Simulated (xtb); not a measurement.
The xtb input:
```
$ xtb mol.xyz --gfn 1 --etemp 3000 --json

# file mol.xyz
22

C     -1.65734729     1.96293200    -0.08726551
C     -0.58248885     1.15358805    -0.80450976
N      0.23592547     0.36494374     0.10301469
C     -0.50408012    -0.59603970     0.90204749
C     -1.19431138    -1.73832383     0.14501123
C      1.39296132    -0.18535539    -0.58531764
C      2.41612174    -0.79803091     0.36471871
H     -1.22489425     2.47232377     0.76976579
H     -2.06324031     2.70711693    -0.76848101
H     -2.47666120     1.33453075     0.25169408
H     -1.04989212     0.53526331    -1.59167111
H      0.09442522     1.85333510    -1.30480418
H      0.19226591    -1.01977462     1.62811825
H     -1.25382218    -0.03962832     1.46766311
H     -0.47019606    -2.34008150    -0.39900618
H     -1.92648327    -1.35302233    -0.56059299
H     -1.70911395    -2.38175945     0.85417407
H      1.10990088    -0.92862616    -1.35202467
H      1.86994548     0.64990246    -1.10779590
H      2.08029684    -1.75413693     0.75732531
H      3.35000295    -0.96193364    -0.16783802
H      2.60085512    -0.12073685     1.19426353
```

Q: What does this run give for the dipole moment, partial charges in atom order, HOMO-LUMO gap, total energy (a free energy at this electronic temperature)?

A: 
| Property | Value |
|---|---|
| dipole moment | 1.13 D |
| partial charges in atom order | C1 -0.09, C2 0.10, N3 -0.35, C4 0.09, C5 -0.11, C6 0.10, C7 -0.09, H8 0.04, H9 0.03, H10 0.03, H11 0.01, H12 0.02, H13 0.02, H14 0.02, H15 0.03, H16 0.03, H17 0.03, H18 0.01, H19 0.02, H20 0.03, H21 0.03, H22 0.04 |
| HOMO-LUMO gap | 6.57 eV |
| total energy (a free energy at this electronic temperature) | -23.9711 Eh |
